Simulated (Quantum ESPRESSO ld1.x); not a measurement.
Values are calculated unless marked as measured or tabulated.
Task: The aim is the radium ion Ra2+ in [Rn]. What will ld1.x (Quantum ESPRESSO 7.5) do with this input?

```
 &input
    zed=88.0,
    iswitch=1,
    rel=0,
    lsd=1,
    dft='PW',
    config='[Rn]',
    verbosity='high',
    beta=0.01,
    prefix='ld1',
    max_out_wfc=37,
    file_charge='ld1.rho',
 /
```

Result: Not converged. So little new potential is mixed in that the limit of 200 iterations comes first; the energy is off by less than 1e-5 hartree.

Output (excerpt):

```
     Program LD1 v.7.5 starts

     Message from routine scf:
     warning: convergence not achieved
     --------------------------- All-electron run ----------------------------

     atomic number is 88.00
     dft =PW   lsd =1 sic =0 latt =0  beta=0.01 tr2=1.0E-14
     Exchange-correlation= PW
                           (   1   4   0   0   0   0   0)
     mesh =2011 r(mesh) =  99.74961 a.u. xmin = -7.00 dx = 0.00800
     1 Ry =  13.60569312 eV

     n l     nl                  e(Ry)          e(Ha)          e(eV)
     1 0     1S 1( 1.00)   -6726.323089278   -3363.161544639 -91516.2877988
     2 0     2S 1( 1.00)   -1155.051542254    -577.525771127 -15715.2768251
     2 1     2P 1( 3.00)   -1115.875579590    -557.937789795 -15182.2606993
     3 0     3S 1( 1.00)    -286.113543207    -143.056771604  -3892.7730672
     3 1     3P 1( 3.00)    -267.095220561    -133.547610280  -3634.0156056
     4 0     4S 1( 1.00)     -69.899202459     -34.949601229   -951.0270982
     4 1     4P 1( 3.00)     -61.290352133     -30.645176066   -833.8977225
     3 2     3D 1( 5.00)    -231.461740662    -115.730870331  -3149.1974132
     5 0     5S 1( 1.00)     -15.123668246      -7.561834123   -205.7679890
     5 1     5P 1( 3.00)     -11.939459559      -5.969729780   -162.4446228
     4 2     4D 1( 5.00)     -45.264173001     -22.632086501   -615.8504473
     6 0     6S 1( 1.00)      -2.934846118      -1.467423059    -39.9306157
     5 2     5D 1( 5.00)      -6.483670828      -3.241835414    -88.2148356
     4 3     4F 1( 7.00)     -23.210054329     -11.605027164   -315.7888766
     6 1     6P 1( 3.00)      -2.092557704      -1.046278852    -28.4706980
     1 0     1S 2( 1.00)   -6726.323089278   -3363.161544639 -91516.2877988
     2 0     2S 2( 1.00)   -1155.051542254    -577.525771127 -15715.2768251
     2 1     2P 2( 3.00)   -1115.875579590    -557.937789795 -15182.2606993
     3 0     3S 2( 1.00)    -286.113543207    -143.056771604  -3892.7730672
     3 1     3P 2( 3.00)    -267.095220561    -133.547610280  -3634.0156056
     4 0     4S 2( 1.00)     -69.899202459     -34.949601229   -951.0270982
     4 1     4P 2( 3.00)     -61.290352133     -30.645176066   -833.8977225
     3 2     3D 2( 5.00)    -231.461740662    -115.730870331  -3149.1974132
     5 0     5S 2( 1.00)     -15.123668246      -7.561834123   -205.7679890
     5 1     5P 2( 3.00)     -11.939459559      -5.969729780   -162.4446228
     4 2     4D 2( 5.00)     -45.264173001     -22.632086501   -615.8504473
     6 0     6S 2( 1.00)      -2.934846118      -1.467423059    -39.9306157
     5 2     5D 2( 5.00)      -6.483670828      -3.241835414    -88.2148356
     4 3     4F 2( 7.00)     -23.210054329     -11.605027164   -315.7888766
     6 1     6P 2( 3.00)      -2.092557704      -1.046278852    -28.4706980

     final scf error:  4.7E-10 reached in 201 iterations

     Etot =  -46176.243625 Ry,  -23088.121812 Ha, -628259.800328 eV
     Total magnetization:    0.00 Bohr mag.

     Ekin =   46162.727404 Ry,   23081.363702 Ha,  628075.902781 eV
     Encl = -109565.877684 Ry,  -54782.938842 Ha,-1490719.708515 eV
     Eh   =   18017.623090 Ry,    9008.811545 Ha,  245142.250569 eV
     Exc  =    -790.716435 Ry,    -395.358218 Ha,  -10758.245163 eV
```

Run on one thread of a shared host, so times are rough (Intel(R) Xeon(R) Processor @ 2.60GHz): 1.5 s of CPU time, 1.5 s wall, 201 iterations on 2011 mesh points.
